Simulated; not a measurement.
Ideal-gas functions of C₃H₄Se, SMILES `C#C[Se]C` at 800 K and 1 bar, from a frequency run at PBE0-D4/def2-TZVP.

Molar mass 119.02 g/mol, point group Cs (symmetry number 1), electronic degeneracy 1, moments of inertia 48.376, 148.822, 193.957 u Å². Harmonic wavenumbers (cm⁻¹, unscaled): 142, 143, 334, 375, 578, 582, 607, 724, 918, 936, 1305, 1450, 1468, 2151, 3079, 3181, 3194, 3478.

Use S(trans) = R[1.5 ln M + 2.5 ln T − 1.1517]; rotational temperatures θ = 24.2544 K / I; S(rot) = R[ln(√π/σ · √(T³/θAθBθC)) + 1.5]; for each mode x = 1.438777 ν̃/T, S = R[x/(eˣ − 1) − ln(1 − e⁻ˣ)] and H = RT x/(eˣ − 1); 1 cm⁻¹ = 0.0119627 kJ/mol; R = 8.31446 J/(mol·K).

**Question.** By hand: the entropy, in J/(mol·K).

**Answer.** Translation 189.0. Rotation: θ = 0.5014, 0.163, 0.1251 K, giving 119.7. Vibration, mode by mode: 19.69, 19.63, 12.68, 11.75, 8.36, 8.30, 7.99, 6.68, 5.03, 4.90, 2.90, 2.36, 2.30, 0.86, 0.21, 0.18, 0.18, 0.12, in all 114.1. Electronic 0.0. Sum 422.8 J/(mol·K).

**Question.** By hand: H − E and G − E in kJ/mol, counted from the electronic energy.

**Answer.** Zero-point energy ½ × 24645 × 0.0119627 = 147.4; thermal vibration 46.2; translation, rotation and pV give 4 RT = 26.6. H − E = 220.2 kJ/mol, and G − E = 220.2 − 800 × 422.8/1000 = -118.0 kJ/mol.

Vibration gives 27 % of the entropy, 39.3 J/(mol·K) of it from the modes under 150 cm⁻¹: soft modes count most, and the harmonic formula is weakest for them.

Wall times of runs on this molecule (8 atoms): PBE0-D4/def2-TZVP relaxation, 24 s; PBE0-D4/def2-TZVP vibrational analysis, 2.3 min. They ran on 2 threads of Arm Neoverse V1. The hosts were shared with other jobs. The program was a development build.
